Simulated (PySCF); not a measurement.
The aim was a calculation of H2Te, charge +1, doublet, at a GFN2-xTB geometry (a state made from the parent by changing its charge; the spin is typed, not shown lowest) (all electrons, no relativity) with HF/3-21G run with PySCF.

The PySCF input:
```python
from pyscf import gto, scf

mol = gto.M(
    atom='''
Te   -0.00025533    0.04223806    0.00196862
H    -1.17931590   -1.10419009   -0.07625629
H     1.19259301   -1.09218903   -0.02611171
''',
    basis='3-21g',
    charge=2,
    spin=1,
    verbose=5,
)

mf = scf.UHF(mol)
mf.kernel()
```

It wrote (shortened):

```
Traceback (most recent call last):
  File "input.py", line 3, in <module>
  File "site-packages/pyscf/gto/mole.py", line 119, in M
  File "site-packages/pyscf/gto/mole.py", line 2604, in build
  File "site-packages/pyscf/gto/mole.py", line 2392, in nelec
RuntimeError: Electron number 52 and spin 1 are not consistent
Note mol.spin = 2S = Nalpha - Nbeta, not 2S+1
```

### Question
What went wrong, and how is it mended?

### Answer
The charge was typed as 2. The program stops before any SCF cycle: `RuntimeError: Electron number 52 and spin 1 are not consistent`. Mend: charge=1.
```diff
     basis='3-21g',
-    charge=2,
+    charge=1,
     spin=1,
```
The mended run converges to -6583.52886 Eh.
